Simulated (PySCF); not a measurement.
Atoms are numbered as in `[CH3:1][C:2](=[O:3])[C:4]1=[CH:5][SiH2:6][C:7]1([SiH3:8])[SiH3:9]`. Each H is labelled by its parent atom.

PySCF 2.14 calculation with PBE0/pcSseg-1 with gauge-including orbitals and coordinates at the GFN2-xTB level; one averaged value for each set of equivalent atoms, non-relativistic, a single conformation, no solvent.

References, each an isolated molecule treated in the same way: TMS for 13C.

Question: Do the 13C shifts follow the atomic charges (in e)? Tabulate both.

Answer: 
| atoms | hybridisation | δ (ppm) | σ para (ppm) | Hirshfeld | IAO | Mulliken | ESP-fitted |
| --- | --- | --- | --- | --- | --- | --- | --- |
| C2 | sp2 | 200.3 | -260 | +0.17 | +0.37 | +0.24 | +0.78 |
| C4 | sp2 | 173.2 | -256 | -0.01 | -0.02 | -0.17 | -0.17 |
| C5 | sp2 | 143.3 | -212 | -0.13 | -0.42 | -0.26 | -0.38 |
| C1 | sp3 | 28.3 | -96 | -0.12 | -0.48 | -0.23 | -0.62 |
| C7 | sp3 | 11.1 | -85 | -0.23 | -0.74 | -1.03 | -0.25 |

Correlation coefficients of δ with charge over these carbons: Hirshfeld +0.83, IAO +0.88, Mulliken +0.79, ESP-fitted +0.67; with the paramagnetic shielding -0.99. With so few points, grouped by hybridisation, these coefficients are fragile. Charge is one influence among several: hybridisation and low-lying excitations act through the paramagnetic term.

Shifts are as computed. Against solution values, carbons near 30 ppm lie about +3 ppm off and those near 130 ppm about +5 ppm. Of 1211 compounds with measured shifts, 218 miss one by over three times the rms of a fit or turn the order of signals round; such compounds aren't used in these exercises.

Run time: the PBE0/pcSseg-1 NMR shielding run behind this (21 atoms in its input) took 1.9 min of wall time on one thread of Arm Neoverse N1, with a peak memory of 1.1 GiB. The host was shared with other jobs.
